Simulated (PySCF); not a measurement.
The numbers are results of TPSSh-D3(BJ)/def2-TZVP // PBE0-D3(BJ)/def2-SVP run with PySCF, not measurements. All species are isolated molecules in the gas phase. One relaxed conformer stands for a flexible species; it need not be the lowest. Excitations are Tamm–Dancoff values on a coarser integration grid. The basis has no diffuse functions, so Rydberg states are missing or too high.

Reference species (SMILES): `C[O][Sn]([Cl])([O]C)[O]C` (neutral, multiplicity 1).

```
Property                                      Result
-------------------------------------------  -------
HOMO–LUMO gap                                4.85 eV
brightest of the four lowest singlets (TDA)  5.28 eV
```

Changed species: `C[O][Sn]([Cl])([Cl])[O]C` (C–O–Sn–Cl torsion 65°, Cl–Sn–O–C torsion -168°) (2 of 4 Cl replaced by OCH3; the reference has 3 of 4 Cl replaced by OCH3).

**Question.** What does the change do to the HOMO–LUMO gap and brightest of the four lowest singlets (TDA)?

**Answer.** the HOMO–LUMO gap decreases by 0.24 eV, to 4.61 eV; the brightest of the four lowest singlets (TDA) drops by 0.25 eV, to 5.03 eV.
